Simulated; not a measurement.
Born–Oppenheimer molecular dynamics of CH7BO3 (12 atoms, charge 0, multiplicity 1). It starts at the highest image of a converged band. Of that band: Neighbouring images differ by up to 2.6 eV, so the band resolves the path poorly. A vibrational analysis at the climbing image gives one clearly imaginary mode, 936i cm⁻¹: a first-order saddle point.

These are results of RKS PBE-D4/STO-3G, not measurements.

```yaml
ensemble: NVE (velocity Verlet)
time_step: 0.5 fs
steps_asked: 200
starting_velocities_drawn_for: 100 K
seed: 9451
```

First frame:

```xyz
12
Properties=species:S:1:pos:R:3
B -0.060 -0.638 0.321
O 1.460 -0.624 -0.222
O -0.273 -0.611 1.709
O -0.767 -1.573 -0.458
H 0.968 0.375 -0.553
C -0.220 1.226 -0.421
H 1.400 -1.232 -1.054
H 0.361 0.093 2.100
H -1.600 -1.824 0.084
H 0.156 2.032 0.235
H -0.108 1.571 -1.471
H -1.317 1.203 -0.271
```

How far do the bonds stretch over the last three quarters of this one trajectory? (Pairs bonded in most of those frames.)


```json
{"bond": "B1–O2", "mean (Å)": "1.419", "spread (Å)": "0.042", "shortest": "1.35", "longest": "1.50"}
{"bond": "B1–O3", "mean (Å)": "1.424", "spread (Å)": "0.041", "shortest": "1.34", "longest": "1.49"}
{"bond": "B1–O4", "mean (Å)": "1.419", "spread (Å)": "0.029", "shortest": "1.36", "longest": "1.46"}
{"bond": "O2–H7", "mean (Å)": "1.030", "spread (Å)": "0.009", "shortest": "1.01", "longest": "1.04"}
{"bond": "O3–H8", "mean (Å)": "1.030", "spread (Å)": "0.004", "shortest": "1.02", "longest": "1.04"}
{"bond": "O4–H9", "mean (Å)": "1.029", "spread (Å)": "0.009", "shortest": "1.01", "longest": "1.05"}
{"bond": "H5–C6", "mean (Å)": "1.109", "spread (Å)": "0.036", "shortest": "1.04", "longest": "1.18"}
{"bond": "C6–H10", "mean (Å)": "1.106", "spread (Å)": "0.024", "shortest": "1.05", "longest": "1.16"}
{"bond": "C6–H11", "mean (Å)": "1.110", "spread (Å)": "0.037", "shortest": "1.04", "longest": "1.17"}
{"bond": "C6–H12", "mean (Å)": "1.106", "spread (Å)": "0.014", "shortest": "1.08", "longest": "1.13"}
```

Mean temperature of the second half: 1641 K. The conserved energy stayed within 0.23 meV per atom of its start (net change -0.16 meV per atom), so the integration is sound. The system heated up, since it started high on the potential surface and ran downhill. A run of 0.1 ps of so small a system gives no equilibrium averages. The orbitals stay closed-shell, which can raise the energy where a bond breaks towards radicals; this wasn't checked here. Limits of this set-up: minimal basis.

Time of the run: 7.1 min on 1 thread of Intel(R) Xeon(R) Platinum 8259CL CPU @ 2.50GHz (Skylake/Cascade Lake), on a shared host, peak memory 0.11 GiB.
